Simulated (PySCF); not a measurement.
**Nuclear repulsion and electron count by hand**

System: CH$_{3}$, charge +1, singlet, geometry from GFN2-xTB (a state made from the parent by changing its charge). Level: WB97M-V/6-311G** run with PySCF. Sums are taken with unrounded values, so a last digit can differ.

Coordinates (Å):

```
atom         x         y         z
----  --------  --------  --------
C1     0.00000   0.00000   0.00000
H2     1.08014  -0.22160   0.00160
H3    -0.73198  -0.82463  -0.00381
H4    -0.34817   1.04623   0.00220
```

Task: Work out the nuclear repulsion energy and the numbers of alpha and beta electrons.

Result: In atomic units each pair adds Z_i Z_j / r_ij, with r in bohr (1 bohr = 0.529177 Å).
| pair | r (Å) | r (bohr) | Z_i Z_j | term (Eh) |
|---|---|---|---|---|
| C1-H2 | 1.1026 | 2.0837 | 6 | 2.8795 |
| C1-H3 | 1.1026 | 2.0837 | 6 | 2.8795 |
| C1-H4 | 1.1026 | 2.0837 | 6 | 2.8795 |
| H2-H3 | 1.9098 | 3.6091 | 1 | 0.2771 |
| H2-H4 | 1.9098 | 3.6091 | 1 | 0.2771 |
| H3-H4 | 1.9098 | 3.6091 | 1 | 0.2771 |
The sum is 9.4697 Eh; PySCF gives 9.4697 Eh. The atomic numbers add up to 9, so at charge +1 there are 8 electrons; multiplicity 1 means 0 unpaired, so 4 alpha and 4 beta.
